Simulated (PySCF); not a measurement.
**TlAt and its ions**

RHF; Tl def2-SVP with ECP60, At def2-SVP with ECP60; scalar-relativistic core potentials (PySCF 2.14). Neutral (RHF): singlet (closed shell), Re = 2.999 Å, ωe = 118 cm⁻¹, De = 2.29 eV, HOMO -8.41 eV, LUMO 0.33 eV.

TlAt⁺ (UHF): doublet (π ↑), Re = 3.752 Å, ωe = 40.9 cm⁻¹. The energies at the minima are -432.95087 hartree for TlAt and -432.69289 for TlAt⁺.

Q: Work out the adiabatic ionisation energy, without and with harmonic zero-point energies (1 hartree = 27.2114 eV, 1 eV = 8065.5 cm⁻¹), and the change of the bond length.

A: At HF: 0.25798 hartree = 7.020 eV between the minima; the zero-point term (40.9 − 118.0)/2 cm⁻¹ = -0.005 eV makes it 7.015 eV. Re changes by +75.3 pm against the neutral. Minus the HOMO energy is 8.41 eV, +1.39 eV from the value between the minima; Hartree–Fock orbital energies leave out relaxation and correlation. The electron leaves a π orbital, and the ion is left as a loose complex of an ion and an atom.

Spin–orbit coupling is left out, which matters for elements this heavy, above all for dissociation energies. Where the molecule has an RHF reference, its open-shell atoms are computed with UHF. Hartree–Fock leaves out correlation, which carries a large part of most bond energies and some tenths to 1 eV of ionisation energies. States were picked by a PBE0 search and need not be the measured ground states.

Neutral and ion stand on different kinds of reference determinant, which adds to the error of the difference.
